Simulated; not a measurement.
Relaxation path of C2H7ClSi (intended: SMILES C[C@@H]([SiH3])Cl) (positions of C1 and Cl4 exchanged). Calculation: PBE0/def2-TZVP, restricted.

SMILES: [C@H](Cl)(C)[SiH3]
```xyz
11

C     -0.8573     0.9059    -1.8425
C     -0.4051     0.5438    -0.1579
Si     1.4418     0.2411    -0.0717
Cl    -1.1767    -0.6732     0.3401
H     -0.9095    -0.8916     1.3962
H     -0.9492    -1.5635    -0.2849
H     -2.2677    -0.4718     0.2909
H     -0.6512     1.4218     0.4755
H      1.8279    -0.0363     1.3197
H      1.7910    -0.9107    -0.9165
H      2.1561     1.4344    -0.5489
```
Charge 0, spin multiplicity 1.

Energy above the end point at the optimiser's evaluations (trial steps that it rejected included):

```
evaluation | kcal/mol
        1 | ############################## 582.75
        5 | ################ 306.79
        9 | ###### 119.49
       12 | # 13.96
       16 |  0.30
       20 |  0.04
       24 |  0.02
       28 |  0.02
       32 |  0.01
       35 |  0.00
       39 |  0.00
       43 |  0.00
```

Distances along the way (Å):

```csv
evaluation,Cl4–H6,C1–H5,C2–Cl4,Cl4–H5
1,1.11,3.70,1.52,1.11
9,1.81,3.84,2.55,1.40
17,3.67,4.83,3.73,1.29
26,3.79,5.04,3.91,1.28
34,3.65,5.03,3.94,1.28
43,3.60,5.02,3.99,1.28
```

Outcome: it ends as separated C2H6Si + ClH (closest contact Cl4···H6 3.6 Å), SMILES C=C[SiH3].Cl; minimum of the loosely bound pieces (C1). Distances between the pieces and their soft modes are only loosely converged. Another start of this set ends 21.0 kcal/mol lower at this level (the intended structure, SMILES C[C@@H]([SiH3])Cl; C1).
